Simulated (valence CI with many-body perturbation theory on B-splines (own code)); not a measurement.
## E1 transitions of Cn⁷⁺

Level of theory: relativistic CI+MBPT: five valence electrons over a frozen Dirac-Fock core [Rn] 5f14, radial functions for each j: 7 s, 7 p, 8 d, 6 f, 4 g, 1 h, with the one-electron correlation potential Σ1 (screened to all orders), the two-electron term Σ2, the three-electron term Σ3, Breit, model QED; selected single and double excitations, second order for the rest, scaled by the run's own slope (own B-spline code, finite nucleus).

No measured spectrum was set against this ion. As an estimate, terms of the open shell hold to 2 to 4 % of their energy, and close levels can change places; different configurations can be misplaced against each other by 1,000 to 8,000 cm⁻¹. Among the levels kept, up to 1600 cm⁻¹ of a level comes from second order outside the variational space, and about a tenth of that is noise between levels of different J, which matters for small intervals. The list stops below the first excitations out of the core. The start configuration was taken from a lighter ion of the sequence.

Lines 251 to 300 of 600 in falling wavelength, among levels below 297310 cm⁻¹, chosen from the strongest by gf and those to the six lowest levels. Wavelengths and rates use the calculated energies, so an error of 2000 cm⁻¹ moves a line at 554.8 Å by 1.1 % and its rate by three times that or more. Electric multipoles are in the length gauge, E1 and E2 with the static RPA response of the core. Weak lines are less certain than strong ones. Lines between different terms over intervals too small for the method are left out, as are lines whose strength nearly cancels. Where a level lies close to another of its J and parity, the split of strength between their lines is uncertain. The highest levels of a list are the least certain.

Levels are named by their leading jj configuration (3d3/2^4 stands for four electrons in 3d with j = 3/2), which in mixed levels can hold well under half, so a name can repeat and another be missing. Letters in brackets count levels of one name in rising energy.

| λ vac (Å) | Upper | Lower | A (s⁻¹) | S (a.u.) |
| --- | --- | --- | --- | --- |
| 554.8 | (6d3/2^3 6d5/2 7p1/2) J=3/2 [b] | (6d3/2^3 6d5/2^2) J=5/2 [a] | 1.08e+07 | 3.66e-03 |
| 554.5 | (6d3/2^2 6d5/2 7s 7p1/2) J=5/2 | (6d3/2^3 6d5/2 7s) J=7/2 [b] | 5.44e+08 | 2.75e-01 |
| 554.1 | (6d3/2^3 6d5/2 7p3/2) J=7/2 [b] | (6d3/2^3 6d5/2 7s) J=5/2 [b] | 4.57e+08 | 3.07e-01 |
| 550.7 | (6d3/2^2 6d5/2^2 7p1/2) J=7/2 [a] | (6d3/2^3 6d5/2^2) J=7/2 [b] | 2.39e+08 | 1.57e-01 |
| 548.5 | (6d3/2 6d5/2^3 7p1/2) J=11/2 [a] | (6d3/2^2 6d5/2^3) J=9/2 [c] | 1.37e+08 | 1.34e-01 |
| 547.8 | (6d3/2^3 6d5/2 7p3/2) J=1/2 | (6d3/2^3 6d5/2 7s) J=1/2 | 3.69e+09 | 5.99e-01 |
| 546.9 | (6d3/2 6d5/2^3 7p1/2) J=3/2 [b] | (6d3/2^3 6d5/2 7s) J=1/2 | 3.41e+08 | 1.10e-01 |
| 545.4 | (6d3/2^2 6d5/2 7s 7p1/2) J=7/2 | (6d3/2^3 6d5/2 7s) J=7/2 [b] | 1.87e+08 | 1.20e-01 |
| 545.4 | (6d3/2^3 6d5/2 7p3/2) J=5/2 [c] | (6d3/2^3 6d5/2 7s) J=7/2 [b] | 8.56e+08 | 4.11e-01 |
| 541.4 | (6d3/2^3 6d5/2 7p3/2) J=9/2 [a] | (6d3/2^3 6d5/2 7s) J=7/2 [b] | 2.65e+09 | 2.08e+00 |
| 540.8 | (6d3/2^3 6d5/2 7p3/2) J=7/2 [b] | (6d3/2^3 6d5/2 7s) J=7/2 [b] | 1.38e+09 | 8.59e-01 |
| 538.4 | (6d3/2 6d5/2^3 7p1/2) J=9/2 [b] | (6d3/2^2 6d5/2^3) J=9/2 [c] | 3.01e+08 | 2.32e-01 |
| 537.4 | (6d3/2^4 7p3/2) J=3/2 | (6d3/2^2 6d5/2^3) J=1/2 [a] | 1.68e+09 | 5.16e-01 |
| 536.6 | (6d3/2^3 6d5/2 7p3/2) J=3/2 [b] | (6d3/2^2 6d5/2^3) J=5/2 [d] | 4.11e+08 | 1.25e-01 |
| 536.4 | (6d3/2^3 6d5/2 7p1/2) J=7/2 [b] | (6d3/2^3 6d5/2^2) J=5/2 [a] | 7.10e+07 | 4.32e-02 |
| 532.7 | (6d3/2^3 6d5/2 7p3/2) J=7/2 [a] | (6d3/2^3 6d5/2 7s) J=9/2 | 3.36e+08 | 2.00e-01 |
| 530.8 | (6d3/2^3 6d5/2 7p1/2) J=5/2 [b] | (6d3/2^3 6d5/2^2) J=5/2 [a] | 1.29e+07 | 5.70e-03 |
| 530.6 | (6d3/2 6d5/2^3 7p1/2) J=1/2 [c] | (6d3/2^2 6d5/2^3) J=3/2 [c] | 8.01e+08 | 1.18e-01 |
| 530.4 | (6d3/2^2 6d5/2^2 7p1/2) J=7/2 [a] | (6d3/2^3 6d5/2^2) J=9/2 | 1.09e+08 | 6.44e-02 |
| 528.3 | (6d3/2^3 6d5/2 7p3/2) J=11/2 | (6d3/2^3 6d5/2 7s) J=9/2 | 6.78e+09 | 5.92e+00 |
| 527.7 | (6d3/2^3 6d5/2 7p3/2) J=7/2 [a] | (6d3/2^3 6d5/2 7s) J=7/2 [a] | 6.17e+08 | 3.58e-01 |
| 527.2 | (6d3/2^3 6d5/2 7p3/2) J=5/2 [b] | (6d3/2^2 6d5/2^3) J=3/2 [c] | 3.42e+08 | 1.48e-01 |
| 527.2 | (6d3/2^2 6d5/2 7s 7p1/2) J=5/2 | (6d3/2^3 6d5/2 7s) J=7/2 [a] | 6.86e+08 | 2.98e-01 |
| 527.2 | (6d3/2 6d5/2^3 7p1/2) J=11/2 [b] | (6d3/2^2 6d5/2^3) J=9/2 [c] | 3.14e+08 | 2.72e-01 |
| 526.8 | (6d3/2^3 6d5/2 7p3/2) J=3/2 [b] | (6d3/2^2 6d5/2^3) J=3/2 [c] | 6.48e+08 | 1.87e-01 |
| 526.3 | (6d3/2 6d5/2^3 7p1/2) J=1/2 [a] | (6d3/2^2 6d5/2^3) J=1/2 [b] | 9.68e+08 | 1.39e-01 |
| 526.1 | (6d3/2^2 6d5/2^2 7p1/2) J=9/2 [a] | (6d3/2^3 6d5/2^2) J=9/2 | 2.04e+08 | 1.46e-01 |
| 524.7 | (6d3/2^4 7p3/2) J=3/2 | (6d3/2^4 7s) J=1/2 | 3.76e+09 | 1.07e+00 |
| 523.0 | (6d3/2^2 6d5/2^2 7p1/2) J=3/2 [a] | (6d3/2^3 6d5/2^2) J=3/2 [a] | 1.87e+08 | 5.29e-02 |
| 522.6 | (6d3/2^3 6d5/2 7p3/2) J=5/2 [b] | (6d3/2^3 6d5/2 7s) J=7/2 [a] | 6.78e+08 | 2.87e-01 |
| 522.5 | (6d3/2^3 6d5/2 7p3/2) J=7/2 [a] | (6d3/2 6d5/2^4) J=5/2 [a] | 9.09e+08 | 5.12e-01 |
| 522.3 | (6d3/2^3 6d5/2 7p1/2) J=3/2 [a] | (6d3/2^4 6d5/2) J=5/2 | 4.92e+08 | 1.39e-01 |
| 521.7 | (6d3/2 6d5/2^3 7p1/2) J=3/2 [a] | (6d3/2^2 6d5/2^3) J=3/2 [b] | 5.42e+08 | 1.52e-01 |
| 521.5 | (6d3/2 6d5/2^3 7p1/2) J=7/2 [c] | (6d3/2^2 6d5/2^3) J=9/2 [c] | 4.70e+08 | 2.63e-01 |
| 521.4 | (6d3/2 6d5/2^3 7p1/2) J=7/2 [d] | (6d3/2^3 6d5/2 7s) J=9/2 | 4.16e+08 | 2.33e-01 |
| 520.2 | (6d3/2^3 6d5/2 7p3/2) J=9/2 [a] | (6d3/2^3 6d5/2 7s) J=9/2 | 1.56e+09 | 1.09e+00 |
| 519.9 | (6d3/2^2 6d5/2^2 7p1/2) J=5/2 [a] | (6d3/2^3 6d5/2^2) J=3/2 [a] | 5.81e+07 | 2.42e-02 |
| 519.6 | (6d3/2^3 6d5/2 7p3/2) J=7/2 [b] | (6d3/2^3 6d5/2 7s) J=9/2 | 1.02e+09 | 5.66e-01 |
| 519.5 | (6d3/2^2 6d5/2^2 7p1/2) J=1/2 [a] | (6d3/2^3 6d5/2^2) J=3/2 [a] | 1.26e+09 | 1.74e-01 |
| 519.0 | (6d3/2^2 6d5/2 7s 7p1/2) J=7/2 | (6d3/2^3 6d5/2 7s) J=7/2 [a] | 2.22e+08 | 1.22e-01 |
| 519.0 | (6d3/2^3 6d5/2 7p3/2) J=5/2 [c] | (6d3/2^3 6d5/2 7s) J=7/2 [a] | 1.89e+09 | 7.84e-01 |
| 518.6 | (6d3/2^2 6d5/2^2 7p1/2) J=9/2 [a] | (6d3/2^3 6d5/2^2) J=11/2 | 3.84e+08 | 2.64e-01 |
| 518.4 | (6d3/2^2 6d5/2^2 7p1/2) J=5/2 [a] | (6d3/2^3 6d5/2^2) J=7/2 [a] | 5.70e+08 | 2.35e-01 |
| 518.2 | (6d3/2^3 6d5/2 7p3/2) J=9/2 [b] | (6d3/2^3 6d5/2 7s) J=9/2 | 1.61e+09 | 1.11e+00 |
| 518.1 | (6d3/2^2 6d5/2^2 7p1/2) J=9/2 [b] | (6d3/2^3 6d5/2^2) J=7/2 [b] | 8.93e+08 | 6.13e-01 |
| 517.5 | (6d3/2^3 6d5/2 7p3/2) J=5/2 [b] | (6d3/2 6d5/2^4) J=5/2 [a] | 1.12e+09 | 4.60e-01 |
| 517.1 | (6d3/2^3 6d5/2 7p3/2) J=3/2 [b] | (6d3/2 6d5/2^4) J=5/2 [a] | 5.91e+08 | 1.61e-01 |
| 516.6 | (6d3/2 6d5/2^3 7p1/2) J=7/2 [d] | (6d3/2^3 6d5/2 7s) J=7/2 [a] | 2.22e+08 | 1.21e-01 |
| 516.3 | (6d3/2^2 6d5/2^2 7p1/2) J=5/2 [c] | (6d3/2^3 6d5/2^2) J=7/2 [b] | 2.37e+08 | 9.67e-02 |
| 515.5 | (6d3/2^3 6d5/2 7p3/2) J=5/2 [a] | (6d3/2^3 6d5/2 7s) J=3/2 [a] | 5.60e+09 | 2.27e+00 |

Cost: the calculation behind this needed 16 min on one thread of Intel Xeon at 2.3 GHz. The host was shared, so the time is rough.
